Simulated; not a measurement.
Pd0.75+, configuration [Kr] 4d(up 4.75, down 4.5) (fractional occupations, a model configuration).

Method: scalar-relativistic Kohn-Sham, BLYP, spin-polarised, spherical densities, finite nucleus; Fermi nuclear charge, rms radius 4.5318 fm; computed with a radial shooting solver on a logarithmic mesh with Libxc functionals.

Energy parts (hartree):
| part | energy |
|---|---|
| total | -5046.15005 |
| kinetic | 5234.15156 |
| electron-nucleus | -12179.48296 |
| Hartree | 2043.40358 |
| exchange-correlation | -144.22224 |

Orbitals (lengths in bohr, moments of r in powers of bohr; r(max) is where P^2 peaks):
1s up: occ. 1; eigenvalue (hartree) -888.5148; <r^4> 4.882e-06; r(max) 0.02066; <1/r> 48.24; <r> 0.03185
1s down: occ. 1; eigenvalue (hartree) -888.5148; <r^4> 4.882e-06; r(max) 0.02066; <1/r> 48.24; <r> 0.03185
2s up: occ. 1; eigenvalue (hartree) -129.9859; <r^4> 0.0008748; r(max) 0.1168; <1/r> 10.94; <r> 0.1383
2s down: occ. 1; eigenvalue (hartree) -129.9844; <r^4> 0.0008748; r(max) 0.1168; <1/r> 10.94; <r> 0.1383
2p up: occ. 3; eigenvalue (hartree) -116.5860; <r^4> 0.0006267; r(max) 0.09338; <1/r> 10.58; <r> 0.1206
2p down: occ. 3; eigenvalue (hartree) -116.5849; <r^4> 0.0006267; r(max) 0.09338; <1/r> 10.58; <r> 0.1206
3s up: occ. 1; eigenvalue (hartree) -23.67318; <r^4> 0.04167; r(max) 0.3418; <1/r> 3.826; <r> 0.3794
3s down: occ. 1; eigenvalue (hartree) -23.67243; <r^4> 0.04166; r(max) 0.3418; <1/r> 3.826; <r> 0.3794
3p up: occ. 3; eigenvalue (hartree) -19.26932; <r^4> 0.04481; r(max) 0.3350; <1/r> 3.645; <r> 0.3788
3p down: occ. 3; eigenvalue (hartree) -19.26847; <r^4> 0.04480; r(max) 0.3350; <1/r> 3.645; <r> 0.3788
3d up: occ. 5; eigenvalue (hartree) -12.26974; <r^4> 0.04394; r(max) 0.2822; <1/r> 3.419; <r> 0.3577
3d down: occ. 5; eigenvalue (hartree) -12.26842; <r^4> 0.04393; r(max) 0.2822; <1/r> 3.419; <r> 0.3577
4s up: occ. 1; eigenvalue (hartree) -3.44096; <r^4> 1.554; r(max) 0.8507; <1/r> 1.457; <r> 0.9451
4s down: occ. 1; eigenvalue (hartree) -3.43484; <r^4> 1.554; r(max) 0.8505; <1/r> 1.458; <r> 0.9450
4p up: occ. 3; eigenvalue (hartree) -2.18376; <r^4> 2.474; r(max) 0.9090; <1/r> 1.304; <r> 1.041
4p down: occ. 3; eigenvalue (hartree) -2.17743; <r^4> 2.475; r(max) 0.9089; <1/r> 1.304; <r> 1.041
4d up: occ. 4.75; eigenvalue (hartree) -0.43257; <r^4> 16.82; r(max) 1.091; <1/r> 0.9171; <r> 1.493
4d down: occ. 4.5; eigenvalue (hartree) -0.42683; <r^4> 17.11; r(max) 1.091; <1/r> 0.9156; <r> 1.496

The highest occupied level is 4d down at -11.615 eV. Spin moment in Bohr magnetons: 0.25. Summed over all electrons, <r^2> = 38.10 bohr^2, which gives a Langevin (diamagnetic) susceptibility term of -30.2 x 10^-6 cm^3/mol. The density falls to 0.001 e/bohr^3 at r = 3.78 bohr. The electron density at the nucleus is 1.36e+05 e/bohr^3 (large components only). The spin density at the nucleus is -0.1831 e/bohr^3 (1s -0.0042, 2s -0.0785, 3s 0.0336, 4s -0.1340).

The calculation behind this took 0.19 s (wall time) on one thread (processor not recorded).
